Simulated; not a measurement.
Frontier orbitals of `C=N[SiH](C)[GaH2]`.

Z-matrix (Å, degrees):
```
Si
N 1 1.756
Ga 1 2.431 2 116.1
C 1 1.873 2 107.1 3 125.5
H 1 1.494 2 105.3 3 -119.0
C 2 1.256 1 125.5 3 1.2
H 3 1.579 1 124.7 2 -3.2
H 3 1.578 1 119.8 2 177.2
H 4 1.093 1 110.7 2 173.9
H 4 1.092 1 109.8 2 54.0
H 4 1.092 1 111.3 2 -65.7
H 6 1.102 2 124.4 1 0.3
H 6 1.097 2 120.3 1 -179.7
```

Total charge 0; spin multiplicity 1. Correlated methods include outer-core shells of Ga, which these sets cover unevenly. Scalar relativity is left out up to krypton. All single points use the PBE0-D4/def2-TZVP geometry. It is one conformer, not always the lowest. Basis def2-TZVPP.

```csv
functional,HOMO (eV),LUMO (eV),gap (eV)
LDA (SPW92),-5.49,-3.10,2.39
PBE,-5.38,-2.84,2.54
B97M-V,-5.76,-2.83,2.93
PBE0,-6.58,-2.05,4.53
HSE06 (plane-wave form),-6.19,-2.42,3.77
CAM-B3LYP,-7.88,-1.15,6.73
ωB97X-V,-8.83,-0.14,8.69
ωB97M-V,-8.70,-0.36,8.34
```

From PBE to PBE0 the HOMO moves by −1.20 eV and the LUMO by +0.79 eV, and with ωB97M-V by −3.32 and +2.48 eV, so the gap grows from 2.54 to 8.33 eV with exact exchange.

Wall times of runs on this molecule (13 atoms): PBE0-D4/def2-TZVPP single point, 3.6 s; wB97X-V/def2-TZVPP single point, 8 s; wB97M-V/def2-TZVPP single point, 12 s; PBE0-D4/def2-TZVP vibrational analysis, 3.5 min. They ran on 4 threads of Intel Xeon Platinum 8488C. The hosts were shared, and the program was a development build.
